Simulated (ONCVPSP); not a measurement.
# Plane-wave convergence, ONCV potential for nitrogen (N)

ONCVPSP 4.0.1 input, shortened (lines: element, Z, core and valence counts, functional; n l f; lmax; l rc ep ncon nbas qcut; lloc lpopt rc5 dvloc0; l nproj debl; icmod fcfact rcfact), PBE, scalar-relativistic:

```
  N 7.00    1    2        4      upf
    1    0    2.00
    2    0    2.00
    2    1    3.00
    2
    0    1.10    0.00    4    7    6.90
    1    2.10    0.00    4    9    8.10
    2    1.90    0.02    4    9    4.30
    4    5    1.05    6.00
    0    3    0.90
    1    2    2.60
    2    2    1.00
    1    0.35    0.00
```

**Question.** For each optimised wave give the share of its norm inside rc, the residual kinetic energy above qcut (Ha) and the cutoffs (Ha) for errors of 10, 1, 0.1 and 0.01 mHa per electron.

**Answer.**

```json
{"wave": "2s", "norm inside rc": "0.413", "residual KE": "9.8e-04", "10 mHa": "15.4", "1 mHa": "23.9", "0.1 mHa": "84.7", "0.01 mHa": "104.0"}
{"wave": "s projector 2", "norm inside rc": "0.062", "residual KE": "2.3e-04", "10 mHa": "7.7", "1 mHa": "18.9", "0.1 mHa": "27.2", "0.01 mHa": "78.1"}
{"wave": "s projector 3", "norm inside rc": "0.062", "residual KE": "4.1e-04", "10 mHa": "11.2", "1 mHa": "21.0", "0.1 mHa": "29.0", "0.01 mHa": "59.3"}
{"wave": "2p", "norm inside rc": "0.809", "residual KE": "2.7e-09", "10 mHa": "13.6", "1 mHa": "18.2", "0.1 mHa": "21.9", "0.01 mHa": "25.1"}
{"wave": "p projector 2", "norm inside rc": "0.314", "residual KE": "4.9e-07", "10 mHa": "17.1", "1 mHa": "21.6", "0.1 mHa": "25.6", "0.01 mHa": "28.9"}
{"wave": "d projector 1", "norm inside rc": "0.000", "residual KE": "3.0e-04", "10 mHa": "0.0", "1 mHa": "0.1", "0.1 mHa": "154.6", "0.01 mHa": "not reached"}
{"wave": "d projector 2", "norm inside rc": "0.157", "residual KE": "5.5e-04", "10 mHa": "4.8", "1 mHa": "8.3", "0.1 mHa": "31.2", "0.01 mHa": "102.4"}
```

The occupied waves need 24 Ha and 85 Ha for 1 and 0.1 mHa. Rows with under 1 % of the norm inside rc give no meaningful cutoff. Note: ghosts flagged at negative energy: s at -1157.2 eV; no localised positive-energy state flagged. A true bound ghost makes a file unfit for plane-wave use. 1 of 4 tests not solved or not reliable.

The ONCVPSP run behind this took 4 s of wall time on one thread (processor not recorded).
